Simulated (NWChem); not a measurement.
Molecule: CHClFNOSi; SMILES F[Si@@]1(Cl)N=CO1

```xyz
7

F      1.8563    -0.1414     0.0039
Si     0.2763     0.0315     0.0574
Cl    -0.5744    -1.8119     0.0028
N     -0.3899     1.2569     1.1402
C     -0.7070     1.8293     0.0325
O     -0.3259     1.1362    -1.1172
H     -1.2320     2.7715    -0.1249
```
Atoms are numbered in this order, from 1.

Program: NWChem. Structure relaxed at the B3LYP/6-31G* (spherical d) level.

### Question
Taking TPSS/def2-TZVPP as the yardstick, which of these has the fewest basis functions while keeping “highest occupied level (eV)” within 0.1 eV of it: TPSS/def2-SVPD; TPSS/def2-SVP; TPSS/def2-TZVP?

### Answer
TPSS/def2-TZVP.
| level | basis functions | highest occupied level (eV) | relative time (rough) |
|---|---|---|---|
| TPSS/def2-SVP | 97 | -6.98 | 1 |
| TPSS/def2-SVPD | 145 | -7.32 | 3 |
| TPSS/def2-TZVP | 204 | -7.19 | 3 |
| TPSS/def2-TZVPP | 222 | -7.19 | 5 |

The yardstick is one finite set, not the basis-set limit.
